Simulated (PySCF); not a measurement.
**Lr⁸⁹⁺: ionisation energy**

Lr⁸⁹⁺ [Ne] 3s2 3p2 (3P) → Lr⁹⁰⁺ [Ne] 3s2 3p1 (2P), as a difference of total energies. Calculation: PySCF 2.14, in an even-tempered Gaussian basis (16 s from 36 bohr⁻², ratio 2.5; 13 p from 46 bohr⁻², ratio 2.5; 4 d from 170 bohr⁻², ratio 2.7; 4 f from 260 bohr⁻², ratio 2.7); scalar relativity by spin-free X2C-1e. Correlated levels: outer shells: 1s2 frozen; virtual orbitals above 40 to 60 times the deepest correlated orbital energy dropped. The calculations carry no spin-orbit coupling.

```csv
method,ionisation energy (eV)
UHF,14022.9
LDA,14022.3
PBE,14025.1
PBE0,14024.9
r2SCAN,14026.4
B97-3,14023.8
BLYP,14026.4
MP2 (outer shells),14023.9
SCS-MP2 (outer shells),14023.7
```

Spin-orbit coupling is strong in these open shells (close to jj coupling). The scalar numbers leave it out and a first-order estimate fails, so it can dominate the gap to the real levels.

Breit and QED terms and the two-electron picture change are absent.

For comparison: 15300 ± 300 eV (theoretical estimate listed by NIST; NIST Atomic Spectra Database, ionization energies).
